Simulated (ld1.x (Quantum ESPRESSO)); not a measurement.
**Configuration tests for K (ultrasoft)**

```json
{"Element": "K (Z = 19)", "Generator": "ld1.x (Quantum ESPRESSO) 7.5", "Type": "ultrasoft", "Functional": "LDA (PZ)", "Relativity": "scalar-relativistic", "Frozen core": "[Ne]", "Valence charge": "9", "Reference configuration": "3s2 3p6 4s1 4p0", "Partial waves": "3s (bound): rcut 1.70, rcutus 2.10 bohr; 4s (bound): rcut 1.70, rcutus 2.10 bohr; 3p (bound): rcut 2.00, rcutus 2.25 bohr; 4p (bound, empty): rcut 2.00, rcutus 2.25 bohr; 3d channel at -0.1 Ry: rcut 1.70, rcutus 2.20 bohr", "Local potential": "all-electron potential smoothed inside 1.60 bohr (lloc = -1)", "Core correction": "a·sin(br)/r model core, default radius (core density twice the valence density)", "Augmentation charge": "built from norm-conserving waves at rcut, not smoothed further"}
```

Energies are relative to the spin-unpolarised reference configuration 3s2 3p6 4s1 4p0; without spin polarisation the order of configurations can differ from experiment. Not all tests gave a result: test run stopped at test 5 of 7 (negative rho).

Its overlap operator is not positive definite in a basis up to 400 Ry (lowest eigenvalue p -2.79), so the file is unfit for use: the generalised eigenproblem breaks down once the basis is large enough, and its test numbers describe a broken file.

```json
{"valence configuration": "3s2 3p6 4s0 4p0", "charge": "+1", "ΔE all-electron (eV)": "4.407", "error AE − PS (meV)": "+541"}
{"valence configuration": "3s2 3p6 4s0.5 4p0", "charge": "+0.5", "ΔE all-electron (eV)": "1.710", "error AE − PS (meV)": "+194"}
{"valence configuration": "3s2 3p6 4s0 4p1", "charge": "0", "ΔE all-electron (eV)": "1.630", "error AE − PS (meV)": "+382"}
{"valence configuration": "3s2 3p5 4s1 4p0", "charge": "+1", "ΔE all-electron (eV)": "24.963", "error AE − PS (meV)": "-593"}
```

Levels in the configuration 3s2 3p6 4s0 4p1:

```tsv
level	all-electron (eV)	pseudo (eV)
3s	-36.680	-36.860
3p	-20.314	-20.494
4p	-1.410	-1.357
```

A Bessel basis up to 400 Ry misses an occupied level by 0.64 Ry, so cutoffs and ghosts were not judged.  The potential misses its own reference levels by up to 0.6 eV.

The run behind this needed 1.8 s (wall time) on one thread (processor not recorded).
